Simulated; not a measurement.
`C[SiH]([SiH3])[SbH2]` from Hartree–Fock to CCSD(T)

Cartesian coordinates in Å:
```
C -1.148 -1.309 -0.969
Si 0.240 -0.672 0.130
Si 1.175 1.303 -0.694
Sb -0.661 -0.288 2.518
H -0.775 -1.522 -1.973
H -1.946 -0.568 -1.052
H -1.576 -2.227 -0.561
H 1.306 -1.711 0.243
H 0.130 2.362 -0.735
H 1.722 1.137 -2.071
H 2.275 1.755 0.200
H 0.729 0.608 2.949
H -1.472 1.132 2.016
```

Charge 0, multiplicity 1. Correlated methods include outer-core shells of Sb, which these sets cover unevenly. Sb takes the def2 core potential. Geometry: relaxed with PBE0-D4/def2-TZVP. Frozen core, restricted reference, the Gaussian-basis code of the program.

| basis | HF (Eh) | MP2 corr. | CCSD corr. | (T) | CCSD(T) total |
| --- | --- | --- | --- | --- | --- |
| def2-SVP | -860.01072 | -0.47461 | -0.54957 | -0.01628 | -860.57657 |
| def2-TZVPP | -860.26962 | -0.79438 | -0.84889 | -0.02934 | -861.14785 |
| def2-QZVPP | -860.29106 | -1.06374 | – | – | – |

Wall times of runs on this molecule (13 atoms): PBE0-D4/def2-SVP single point, 1.9 s; CCSD(T)/def2-TZVPP single point, 10 min. They ran on 4 threads of Arm Neoverse N1 (where recorded). Some hosts were shared, and the program was a development build.
